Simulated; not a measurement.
A set of 12 reactions (isomerisation), with CCSD(T)/CBS values in kJ/mol:

```tsv
reaction	ΔE
`[SiH3]N([SiH3])[SiH2]Cl` → `[SiH3][SiH2]N[SiH2]Cl`	57.9
`O[CH]1C[NH][AlH]1` → `C/C(O)=[N]\[AlH2]`	-99.3
`C[SiH2]C(=N)O` → `CNC(=O)[SiH3]`	28.5
`C[SiH2]C(=N)O` → `C=N[SiH](C)O`	-157.8
`[NH2][GeH2][O]`• → `[NH][GeH2][OH]`•	-33.7
`C[SiH2][SiH](O)O` → `OC[SiH2][SiH2]O`	226.1
`NC(=O)C[SeH]` → `NCOC=[Se]`	103.5
`C=C(C)O[SiH3]` → `CC(C)[Si]O`	-6.5
`C[SiH2]C(=N)O` → `OC1C[SiH2]N1`	8.1
`O[CH]1C[NH][AlH]1` → `C[O][Al]1[CH2][NH]1`	-45.2
`[SiH3]CBC=S` → `S[SiH]1BCC1`	-35.3
`O[Si](F)([SiH3])[SiH3]` → `O[SiH](F)[SiH2][SiH3]`	-15.8
```

Isolated molecules relaxed with PBE0-D4/def2-TZVP; ΔE leaves out vibrations. CBS: MP2 limit from def2 TZ/QZ plus the TZ coupled-cluster correction, frozen cores. Functionals use def2-TZVPP. B3LYP here is the variant with VWN-RPA as its local correlation; programs differ in this. No spin–orbit coupling; open shells (•) take unrestricted orbitals. For Ge, Se outer-core shells are correlated without core-valence functions, which leaves a few kJ/mol of doubt a bond. Scalar relativity is left out up to krypton. Each species was taken in one conformer, which may not be the lowest.

Task: Give the mean, mean absolute and largest difference (level minus CCSD(T)/CBS, kJ/mol) for: B3LYP-D4, ωB97X-V, B2PLYP, PBE, PBE0, B3LYP, HF/def2-TZVPP, MP2/def2-TZVPP, SCS-MP2/def2-TZVPP, CCSD(T)/def2-TZVPP, HF/def2-QZVPP, MP2/def2-QZVPP, SCS-MP2/def2-QZVPP, HF/CBS(def2). (Estimate.)

Result: the program gave:
| level | mean | mean absolute | largest |
| --- | --- | --- | --- |
| B3LYP-D4 | 1.4 | 8.8 | -19.3 |
| ωB97X-V | 0.4 | 7.8 | -15.4 |
| B2PLYP | 0.4 | 6.3 | -16.8 |
| PBE | -0.4 | 10.5 | 30.7 |
| PBE0 | -1.2 | 8.4 | 20.3 |
| B3LYP | 0.5 | 10.4 | -22.0 |
| HF/def2-TZVPP | 2.4 | 16.0 | -44.5 |
| MP2/def2-TZVPP | -0.2 | 4.1 | 9.4 |
| SCS-MP2/def2-TZVPP | 0.6 | 5.0 | 10.9 |
| CCSD(T)/def2-TZVPP | 0.7 | 2.3 | -5.6 |
| HF/def2-QZVPP | 2.5 | 16.3 | -43.5 |
| MP2/def2-QZVPP | -0.6 | 4.5 | 9.7 |
| SCS-MP2/def2-QZVPP | 0.3 | 4.9 | 11.0 |
| HF/CBS(def2) | 2.5 | 16.4 | -43.3 |

The largest T1 diagnostic in the set is 0.017, for `[SiH3]CBC=S` (customary mark 0.02).

CCSD(T)/CBS is a level of theory with its own doubt, and the functionals carry their triple-zeta basis error, so these figures describe this set and don't rank the functionals.

Wall-clock times of runs on species here (7 to 13 atoms): PBE0-D4/def2-TZVPP single point (21 runs), 1.5 to 9 s each; B3LYP-D4/def2-TZVPP single point (21 runs), 2.5 to 12 s each; wB97X-V/def2-TZVPP single point (21 runs), 3.7 to 21 s each; PBE0-D4/def2-TZVP relaxation (21 runs), 17 s to 3.4 min each; PBE0-D4/def2-TZVP vibrational analysis (16 runs), 53 s to 6.3 min each; CCSD(T)/def2-TZVPP single point (21 runs), 39 s to 8.8 min each. They ran on 4 threads of various AMD EPYC, Arm Neoverse and Intel Xeon processors (where recorded). Some hosts were shared with other jobs. The program was a development build.
